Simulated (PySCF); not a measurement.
ClCs, triplet, at the geometry of the source list (a higher spin typed on purpose: for a closed-shell molecule this is an excited state) (core potentials on Cs), with bond 2-1 at 3.0 times its length.

PySCF was given this input:
```python
from pyscf import gto, scf

mol = gto.Mole()
mol.atom = '''
    Cs   -0.896400   -0.791600   -0.841800
    Cl    4.482000    3.958000    4.209000
'''
mol.basis = 'def2-svp'
mol.ecp = {'Cs': 'def2-svp'}
mol.charge = 0
mol.spin = 2
mol.verbose = 4
mol.build()

mf = scf.UHF(mol)
mf.kernel()
mo_i, mo_e, stable_i, stable_e = mf.stability(internal=True, external=True, return_status=True, nroots=6, tol=1e-6)
print('internally stable:', stable_i, ' externally stable:', stable_e)
if not stable_i:
    umf = mf.copy()
    umf.scf_summary = {}
    umf.kernel(umf.make_rdm1(mo_i, mf.mo_occ))
```

### Question
What HOMO energy does HF/def2-SVP run with PySCF give?

### Answer
-3.50 eV

### Question
What is the computed number of basis functions (HF/def2-SVP)?

### Answer
42

### Question
Give the total energy at the level HF/def2-SVP.

### Answer
-479.1745 Eh

### Question
Give the <S^2> at the level HF/def2-SVP.

### Answer
2.006

These values belong to the state on which the SCF converged, which isn't shown to be the lowest.
